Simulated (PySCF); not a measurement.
CH6ClNO2Si (SMILES CN[Si](O)(O)Cl), singlet, at a GFN2-xTB geometry; PySCF with M062X/6-31G, IEF-PCM(n-hexane).

Input for PySCF:
```python
from pyscf import gto, scf, dft, solvent

mol = gto.Mole()
mol.atom = '''
    C     2.30728152    0.03140302   -0.99052290
    N     1.04818643   -0.67865120   -0.92827098
    Si   -0.36246752   -0.06730540   -0.17685021
    O    -0.72754666    1.40471042   -0.75953880
    O    -1.46012198   -1.21901881   -0.51051056
    Cl   -0.26968149    0.28084987    1.80865801
    H     2.93544962   -0.15469227   -0.11355411
    H     2.10746777    1.09914336   -1.04466438
    H     2.85650575   -0.26991408   -1.88420376
    H     1.17617545   -1.67801129   -0.92226030
    H    -0.82997548    1.52899676   -1.69953007
    H    -2.26613753   -1.28108726   -0.00564148
'''
mol.basis = '6-31g'
mol.verbose = 4
mol.build()

mf = dft.RKS(mol)
mf.xc = 'm062x'
mf = mf.PCM()
mf.with_solvent.method = 'IEF-PCM'
mf.with_solvent.eps = 1.8819
mf.kernel()
```

Problem. Predict the main parts of the log of this PySCF run.

Solution. 
```
PySCF version 2.14.0

[INPUT] verbose = 4
[INPUT] num. atoms = 12
[INPUT] num. electrons = 66
[INPUT] charge = 0
[INPUT] spin (= nelec alpha-beta = 2S) = 0
[INPUT] symmetry False subgroup None
[INPUT] Mole.unit = angstrom
[INPUT] Symbol           X                Y                Z      unit          X                Y                Z       unit  Magmom
[INPUT]  1 C      2.307281520000   0.031403020000  -0.990522900000 AA    4.360130165070   0.059343107284  -1.871817001110 Bohr   0.0
[INPUT]  2 N      1.048186430000  -0.678651200000  -0.928270980000 AA    1.980785280186  -1.282464902107  -1.754177921582 Bohr   0.0
[INPUT]  3 Si    -0.362467520000  -0.067305400000  -0.176850210000 AA   -0.684964341850  -0.127188772704  -0.334198461972 Bohr   0.0
[INPUT]  4 O     -0.727546660000   1.404710420000  -0.759538800000 AA   -1.374863930242   2.654517978123  -1.435320312981 Bohr   0.0
[INPUT]  5 O     -1.460121980000  -1.219018810000  -0.510510560000 AA   -2.759230650658  -2.303611691593  -0.964725142098 Bohr   0.0
[INPUT]  6 Cl    -0.269681490000   0.280849870000   1.808658010000 AA   -0.509624156965   0.530729336420   3.417868291901 Bohr   0.0
[INPUT]  7 H      2.935449620000  -0.154692270000  -0.113554110000 AA    5.547195834259  -0.292326023887  -0.214586168219 Bohr   0.0
[INPUT]  8 H      2.107467770000   1.099143360000  -1.044664380000 AA    3.982536901648   2.077079922034  -1.974129570289 Bohr   0.0
[INPUT]  9 H      2.856505750000  -0.269914080000  -1.884203760000 AA    5.398013540745  -0.510063688364  -3.560629069276 Bohr   0.0
[INPUT] 10 H      1.176175450000  -1.678011290000  -0.922260300000 AA    2.222649474937  -3.170981772028  -1.742819382559 Bohr   0.0
[INPUT] 11 H     -0.829975480000   1.528996760000  -1.699530070000 AA   -1.568426347304   2.889385121747  -3.211646372763 Bohr   0.0
[INPUT] 12 H     -2.266137530000  -1.281087260000  -0.005641480000 AA   -4.282379292298  -2.420904063069  -0.010660852137 Bohr   0.0

nuclear repulsion = 406.064519294735
number of shells = 46
number of NR pGTOs = 204
number of NR cGTOs = 74
basis = 6-31g
ecp = {}

******** <class 'pyscf.solvent._attach_solvent.PCMRKS'> ********
method = PCMRKS
initial guess = minao
damping factor = 0
level_shift factor = 0
DIIS = <class 'pyscf.scf.diis.CDIIS'>
diis_start_cycle = 1
diis_space = 8
diis_damp = 0
SCF conv_tol = 1e-09
SCF conv_tol_grad = None
SCF max_cycles = 50
direct_scf = True
direct_scf_tol = 1e-13
XC library pyscf.dft.libxc version 7.1.2
    S. Lehtola, C. Steigemann, M. J. T. Oliveira, and M. A. L. Marques,  SoftwareX 7, 1–5 (2018)
XC functionals = m062x
    Y. Zhao and D. G. Truhlar,  Theor. Chem. Acc. 120, 215 (2008)
    Y. Zhao and D. G. Truhlar,  Theor. Chem. Acc. 120, 215 (2008)
radial grids:
    Treutler-Ahlrichs [JCP 102, 346 (1995); DOI:10.1063/1.469408] (M4) radial grids

becke partition: Becke, JCP 88, 2547 (1988); DOI:10.1063/1.454033
pruning grids: <function nwchem_prune>
grids dens level: 3
symmetrized grids: False
atomic radii adjust function: <function treutler_atomic_radii_adjust>
small_rho_cutoff = 0
******** <class 'pyscf.solvent.pcm.PCM'> (In testing) ********

WARN: PCM is an experimental feature. It is still in testing.
Features and APIs may be changed in the future.

lebedev_order = 29 (302 grids per sphere)
eps = 1.8819
frozen = False
Set gradient conv threshold to 3.16228e-05
Initial guess from minao.
tot grids = 153096
PCM E_diel = -0.000172118804234387
Solvent Energy = -0.000172118804234387
init E= -997.392401097371
  HOMO = -0.279841547610859  LUMO = 0.00348927179223613  gap/eV = 7.70982
PCM E_diel = -0.0105506031687711
Solvent Energy = -0.0105506031687711
cycle= 1 E= -996.292479392666  delta_E=  1.1  |g|= 0.801  |ddm|= 3.23
  HOMO = -0.281254396561465  LUMO = 0.0781988476034277  gap/eV = 9.78122
PCM E_diel = -0.00639026914931555
Solvent Energy = -0.00639026914931555
cycle= 2 E= -996.296899099346  delta_E= -0.00442  |g|= 0.853  |ddm|= 1.42
  HOMO = -0.308805458585499  LUMO = 0.0586075562963371  gap/eV = 9.99782
PCM E_diel = -0.00761251520705045
Solvent Energy = -0.00761251520705045
cycle= 3 E= -996.430041388221  delta_E= -0.133  |g|= 0.0593  |ddm|= 0.671
  HOMO = -0.311948603965847  LUMO = 0.0635157157769415  gap/eV = 10.21690
PCM E_diel = -0.00766415426476204
Solvent Energy = -0.00766415426476204
cycle= 4 E= -996.430793512122  delta_E= -0.000752  |g|= 0.0252  |ddm|= 0.101
  HOMO = -0.308051626505768  LUMO = 0.0647606702771486  gap/eV = 10.14474
PCM E_diel = -0.00764296487393891
Solvent Energy = -0.00764296487393891
cycle= 5 E= -996.430951562437  delta_E= -0.000158  |g|= 0.00549  |ddm|= 0.0314
  HOMO = -0.309246636851353  LUMO = 0.0645156644805793  gap/eV = 10.17059
PCM E_diel = -0.00764080227741907
Solvent Energy = -0.00764080227741907
cycle= 6 E= -996.430958175986  delta_E= -6.61e-06  |g|= 0.00167  |ddm|= 0.00704
  HOMO = -0.309066071733662  LUMO = 0.0644230519677511  gap/eV = 10.16316
PCM E_diel = -0.0076441841553112
Solvent Energy = -0.0076441841553112
cycle= 7 E= -996.43095891204  delta_E= -7.36e-07  |g|= 0.000199  |ddm|= 0.00227
  HOMO = -0.309039853822407  LUMO = 0.0644589479992828  gap/eV = 10.16342
PCM E_diel = -0.00764399944314479
Solvent Energy = -0.00764399944314479
cycle= 8 E= -996.43095892815  delta_E= -1.61e-08  |g|= 4.69e-05  |ddm|= 0.000472
  HOMO = -0.309043801844161  LUMO = 0.0644575028095522  gap/eV = 10.16349
PCM E_diel = -0.00764410555053954
Solvent Energy = -0.00764410555053954
cycle= 9 E= -996.43095892906  delta_E= -9.1e-10  |g|= 2.78e-05  |ddm|= 0.000123
  HOMO = -0.309043762334492  LUMO = 0.0644566912357167  gap/eV = 10.16347
PCM E_diel = -0.00764412976675045
Solvent Energy = -0.00764412976675045
Extra cycle  E= -996.430958929096  delta_E= -3.62e-11  |g|= 2.88e-05  |ddm|= 4.98e-05
converged SCF energy = -996.430958929096
```
